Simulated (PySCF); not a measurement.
**How methods differ on the ionisation energy of Ds(94+)**

Ds(94+) [Ne] 3s2 3p4 (3P) → Ds(95+) [Ne] 3s2 3p3 (4S), as a difference of total energies. Calculation: PySCF 2.14, in an uncontracted even-tempered set (16 s from 39 bohr⁻², ratio 2.5; 13 p from 51 bohr⁻², ratio 2.5; 4 d from 200 bohr⁻², ratio 2.7; 4 f from 290 bohr⁻², ratio 2.7); scalar relativity by spin-free X2C-1e. Correlated levels: outer shells: 1s2 frozen; virtual orbitals above 40 to 60 times the deepest correlated orbital energy dropped. The calculations carry no spin-orbit coupling.

```csv
method,ionisation energy (eV)
UHF,15964.1
MP2 (outer shells),15965.6
SCS-MP2 (outer shells),15965.7
CCSD (outer shells),15965.7
CCSD(T) (outer shells),15965.7
```

Spin-orbit coupling is strong in these open shells (close to jj coupling). The scalar numbers leave it out and a first-order estimate fails, so it can dominate the gap to the real levels.

The ground level that NIST lists for one species does not belong to the high-spin term computed here, so part of any gap is the choice of state.

Breit and QED terms and the two-electron picture change are absent.

For comparison: 15300 ± 400 eV (theoretical estimate listed by NIST; NIST Atomic Spectra Database, ionization energies).
